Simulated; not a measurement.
An input meant for 1-ethyl-3-methylimidazolium iodide (C₆H₁₁IN₂) (charge 0, singlet; with a point charge).

```yaml
crystal:
  periodic: [false, false, false]
  atoms:
    - {symbol: C, position_ang: [2.733772, 0.191085, 0.429324]}
    - {symbol: C, position_ang: [1.889716, -0.173574, -0.788706]}
    - {symbol: N, position_ang: [0.494480, -0.458126, -0.441167]}
    - {symbol: C, position_ang: [0.055047, -1.468200, 0.403956]}
    - {symbol: C, position_ang: [-1.291829, -1.287902, 0.586408]}
    - {symbol: N, position_ang: [-1.667100, -0.176785, -0.155874]}
    - {symbol: C, position_ang: [-2.933832, 0.527621, -0.073886]}
    - {symbol: C, position_ang: [-0.545797, 0.380037, -0.689956]}
    - {symbol: H, position_ang: [3.761476, 0.447913, 0.104843]}
    - {symbol: H, position_ang: [2.804232, -0.653306, 1.144261]}
    - {symbol: H, position_ang: [2.286965, 1.065592, 0.946687]}
    - {symbol: H, position_ang: [1.866605, 0.669059, -1.506597]}
    - {symbol: H, position_ang: [2.295885, -1.056903, -1.325724]}
    - {symbol: H, position_ang: [0.729936, -2.233485, 0.796388]}
    - {symbol: H, position_ang: [-2.015621, -1.861626, 1.171865]}
    - {symbol: H, position_ang: [-3.677187, -0.116329, 0.428694]}
    - {symbol: H, position_ang: [-3.300187, 0.784176, -1.086492]}
    - {symbol: H, position_ang: [-2.761528, 1.466060, 0.505148]}
    - {symbol: H, position_ang: [-0.540057, 1.172613, -1.440977]}
    - {symbol: D, position_ang: [-0.184985, 2.782078, 0.991794]}
basis:
  gaussian: {orbitals: def2-SVP, point_charges: [{charge: 2.00, position_ang: [8.695, -0.874, 0.201]}]}
hamiltonian: {xc: {name: SVWN5}}
scf: {omitted_lower_state_checks: [starts]}
output: {forces: true}
```

```sh
$ dft run in.yaml --threads 4 --pin off --events-out ev --progress --plain --max-ram 6963MiB
```

It prints (some lines left out):

```
Error: YAML parse error: error: line 23 column 16: `D` is not an element symbol (H … Og, case-exact)
21 |     - {symbol: H, position_ang: [-2.761528, 1.466060, 0.505148]}
22 |     - {symbol: H, position_ang: [-0.540057, 1.172613, -1.440977]}
23 |     - {symbol: D, position_ang: [-0.184985, 2.782078, 0.991794]}
24 | basis:
25 |   gaussian: {orbitals: def2-SVP, point_charges: [{charge: 2.00, position_ang: [8…
```

In this input an element symbol is wrong. The input was rejected before any iteration.

Time and hardware: the run behind this (20 atoms in its input) lasted 0.05 s of wall time on 4 threads of Arm Neoverse V2. The host was shared, so the time is rough. The program was a development build.
